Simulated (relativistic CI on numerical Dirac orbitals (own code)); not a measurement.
# Pu LXXXVII: computed level list

Calculated at this level of theory: Dirac-Coulomb-Breit CI, KLI orbitals optimised for each configuration, model QED, unscaled Slater integrals (own radial code, finite nucleus).

CI space (outside the closed core 1s2): 2s²2p⁴, 2s2p⁵, 2p⁶, 2s²2p³3s, 2s²2p³3p, 2p⁵3s, 2s²2p³3d, 2p⁵3p, 2p⁵3d, 2s2p⁴3s, 2s2p⁴3p, 2s2p⁴3d, 2s²2p³4s, 2s²2p³4p, 2s²2p³4d, 2s²2p³4f, 2s²2p²3s², 2s²2p²3s3p, 2s²2p³5s, 2s²2p²3s3d, 2s²2p³5p, 2s²2p²3p², 2s²2p³5d, 2s²2p³5f, 2s²2p³5g, 2s2p⁴4s, 2s²2p²3p3d, 2s2p⁴4p, 2s2p³3s², 2s²2p²3d², 2s2p⁴4d, 2s2p⁴4f, 2s2p³3s3p, 2s2p³3s3d, 2s2p³3p², 2s2p³3p3d. Levels of other configurations are missing.

The lowest level is 2s²2p⁴ ³P2, with 67 % of that term; Hund's rules for 2s²2p⁴ give ³P with J = 2, in agreement.

| No. | Configuration | Term | J | E (eV) | % | Next component (%) | jj configuration (%) |
| --- | --- | --- | --- | --- | --- | --- | --- |
| 1 | 2s²2p⁴ | ³P | 2 | 0.0 | 67 | 33 ¹D | 2p3/2^2 (100) |
| 2 | 2s²2p⁴ | ¹S | 0 | 88.7 | 66 | 34 ³P | 2p3/2^2 (100) |
| 3 | 2s²2p⁴ | ³P | 1 | 4393.6 | 100 |  | 2p1/2 2p3/2^3 (100) |
| 4 | 2s²2p⁴ | ¹D | 2 | 4410.2 | 67 | 33 ³P | 2p1/2 2p3/2^3 (100) |
| 5 | 2s2p⁵ | ³P° | 2 | 4999.7 | 100 |  | 2s 2p3/2^3 (100) |
| 6 | 2s2p⁵ | ¹P° | 1 | 5121.6 | 65 | 35 ³P° | 2s 2p3/2^3 (100) |
| 7 | 2s²2p⁴ | ³P | 0 | 8859.6 | 66 | 34 ¹S | 2p3/2^4 (100) |
| 8 | 2s2p⁵ | ³P° | 0 | 9416.8 | 100 |  | 2s 2p1/2 2p3/2^4 (100) |
| 9 | 2s2p⁵ | ³P° | 1 | 9460.4 | 65 | 35 ¹P° | 2s 2p1/2 2p3/2^4 (100) |
| 10 | 2p⁶ | ¹S | 0 | 10173.6 | 100 |  | closed (100) |
| 11 | 2s²2p³3s | ³P° | 2 | 13834.2 | 49 | 23 ⁵S° | 2p3/2 3s (100) |
| 12 | 2s²2p³3s | ¹P° | 1 | 13847.1 | 33 | 28 ³D° | 2p3/2 3s (100) |
| 13 | 2s²2p³3p | ³D | 2 | 14017.4 | 26 | 22 ¹D | 2p3/2 3p1/2 (100) |
| 14 | 2s²2p³3p | ³P | 1 | 14017.6 | 33 | 19 ⁵P | 2p3/2 3p1/2 (100) |
| 15 | 2s²2p³3p | ³D | 3 | 15283.7 | 51 | 23 ⁵P | 2p3/2 3p3/2 (100) |
| 16 | 2s²2p³3p | ³P | 1 | 15285.1 | 34 | 29 ¹P | 2p3/2 3p3/2 (100) |
| 17 | 2s²2p³3p | ³P | 2 | 15326.0 | 46 | 22 ¹D | 2p3/2 3p3/2 (100) |
| 18 | 2s²2p³3p | ³P | 0 | 15364.1 | 68 | 32 ¹S | 2p3/2 3p3/2 (100) |
| 19 | 2s²2p³3d | ³D° | 2 | 15444.2 | 33 | 29 ³F° | 2p3/2 3d3/2 (100) |
| 20 | 2s²2p³3d | ³F° | 3 | 15453.8 | 27 | 23 ¹F° | 2p3/2 3d3/2 (100) |
| 21 | 2s²2p³3d | ³D° | 1 | 15460.4 | 37 | 27 ³P° | 2p3/2 3d3/2 (100) |
| 22 | 2s²2p³3d | ³P° | 0 | 15469.7 | 66 | 23 ⁵D° | 2p3/2 3d3/2 (100) |
| 23 | 2s²2p³3d | ³F° | 4 | 15731.2 | 52 | 23 ⁵D° | 2p3/2 3d5/2 (100) |
| 24 | 2s²2p³3d | ³D° | 2 | 15747.6 | 34 | 29 ³P° | 2p3/2 3d5/2 (100) |
| 25 | 2s²2p³3d | ³D° | 3 | 15767.0 | 49 | 21 ¹F° | 2p3/2 3d5/2 (100) |
| 26 | 2s²2p³3d | ¹P° | 1 | 15786.9 | 31 | 30 ³D° | 2p3/2 3d5/2 (100) |
| 27 | 2s²2p³3s | ⁵S° | 2 | 18214.6 | 54 | 35 ³D° | 2p1/2 2p3/2^2 3s (100) |
| 28 | 2s²2p³3s | ³S° | 1 | 18231.7 | 56 | 44 ³D° | 2p1/2 2p3/2^2 3s (100) |
| 29 | 2s²2p³3s | ³D° | 3 | 18236.5 | 100 |  | 2p1/2 2p3/2^2 3s (100) |
| 30 | 2s²2p³3s | ¹D° | 2 | 18250.4 | 68 | 31 ³D° | 2p1/2 2p3/2^2 3s (100) |
| 31 | 2s²2p³3s | ³P° | 0 | 18321.0 | 100 |  | 2p1/2 2p3/2^2 3s (100) |
| 32 | 2s²2p³3s | ³P° | 1 | 18324.3 | 67 | 33 ¹P° | 2p1/2 2p3/2^2 3s (100) |
| 33 | 2s²2p³3p | ⁵P | 1 | 18390.6 | 46 | 22 ³D | 2p1/2 2p3/2^2 3p1/2 (100) |
| 34 | 2s²2p³3p | ³F | 2 | 18397.6 | 34 | 28 ³P | 2p1/2 2p3/2^2 3p1/2 (100) |
| 35 | 2s²2p³3p | ³F | 3 | 18411.0 | 44 | 33 ¹F | 2p1/2 2p3/2^2 3p1/2 (100) |
| 36 | 2s²2p³3p | ³P | 2 | 18481.5 | 49 | 22 ¹D | 2p1/2 2p3/2^2 3p1/2 (99) |
| 37 | 2s²2p³3p | ³D | 1 | 18492.3 | 74 | 22 ¹P | 2p1/2 2p3/2^2 3p1/2 (100) |
| 38 | 2s²2p³3p | ³P | 0 | 18569.9 | 66 | 34 ¹S | 2p1/2 2p3/2^2 3p1/2 (99) |
| 39 | 2s2p⁴3s | ⁵P | 3 | 18739.8 | 68 | 32 ³D | 2s 2p3/2^2 3s (100) |
| 40 | 2s2p⁴3s | ³P | 2 | 18785.0 | 57 | 19 ³D | 2s 2p3/2^2 3s (100) |
| 41 | 2s2p⁴3s | ³S | 1 | 18898.3 | 66 | 20 ⁵P | 2s 2p3/2^2 3s (100) |
| 42 | 2s2p⁴3s | ¹P | 1 | 18909.8 | 35 | 34 ³D | 2s 2p3/2^2 3s (100) |
| 43 | 2s2p⁴3s | ³P | 2 | 18922.0 | 58 | 20 ¹D | 2s 2p3/2^2 3s (100) |
| 44 | 2s2p⁴3p | ³D° | 3 | 18931.4 | 41 | 23 ⁵D° | 2s 2p3/2^2 3p1/2 (100) |
| 45 | 2s2p⁴3p | ⁵P° | 2 | 18933.1 | 29 | 26 ³P° | 2s 2p3/2^2 3p1/2 (100) |

Energies count from the lowest computed level; ° marks odd parity. Filled j subshells are mostly left out of the jj labels.

The mean weight of the leading LS term, summed over parents, in these 45 levels is 57 %, and that of the leading jj configuration (from the same eigenvectors) 100 %, so the LS labels are nominal.

At this charge energies of transitions that change n are usually good to better than 1 %, and those within a shell (Δn = 0) to a few per cent.

LS names give the leading component of a level, which can be under half, so a name can repeat, a term be missing and a line seem to break the LS rules.

The run behind this took 4.1 s of wall time on one thread (processor not recorded).
